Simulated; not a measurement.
Species: Am47+. Configuration: [Kr] 4d10 4f2. Calculated with a radial shooting solver on a logarithmic mesh with Libxc functionals: scalar-relativistic Kohn-Sham, PBE, spin-polarised, spherical densities, point nucleus; open shells are filled with parallel spins first (spin-orbit coupling, left out, can overturn this in heavy ions).

Radial electron density D(r) = 4 pi r^2 rho(r):

```
   r/bohr * D(r) (the largest magnitude, 189, reaches the edge; | marks zero)
0.0007777 |     *
0.0008769 |      *
0.0009966 |       *
 0.001133 |        *
 0.001287 |          *
 0.001463 |           *
 0.001663 |             *
  0.00189 |               *
 0.002131 |                 *
 0.002422 |                    *
 0.002753 |                       *
 0.003129 |                         *
 0.003556 |                            *
 0.004042 |                               *
 0.004593 |                                 *
 0.005179 |                                    *
 0.005886 |                                     *
  0.00669 |                                       *
 0.007604 |                                       *
 0.008642 |                                       *
 0.009822 |                                       *
  0.01116 |                                     *
  0.01259 |                                    *
  0.01431 |                                   *
  0.01626 |                                  *
  0.01848 |                                   *
    0.021 |                                     *
  0.02387 |                                        *
  0.02713 |                                            *
  0.03059 |                                                 *
  0.03477 |                                                    *
  0.03951 |                                                      *
  0.04491 |                                                     *
  0.05104 |                                                  *
  0.05801 |                                              *
  0.06593 |                                           *
  0.07434 |                                           *
  0.08449 |                                             *
  0.09603 |                                                 *
   0.1091 |                                                   *
    0.124 |                                                 *
    0.141 |                                          *
   0.1602 |                                 *
   0.1807 |                          *
   0.2053 |                       *
   0.2334 |                        *
   0.2652 |                          *
   0.3015 |                         *
   0.3426 |                     *
   0.3894 |              *
   0.4391 |        *
    0.499 |   *
   0.5672 |*
   0.6446 *
   0.7326 *
   0.8327 *
   0.9464 *
    1.067 *
```

D(r) has 4 maxima, at r = 0.00804, 0.0405, 0.110, 0.278 bohr, and minima at 0.0164, 0.0720, 0.209 bohr, inside which lie 1.83, 10.92, 29.34 electrons.

Timing: the run behind this took 0.38 s of wall time on one thread of Intel Xeon Platinum 8259CL. The host was shared with other jobs.
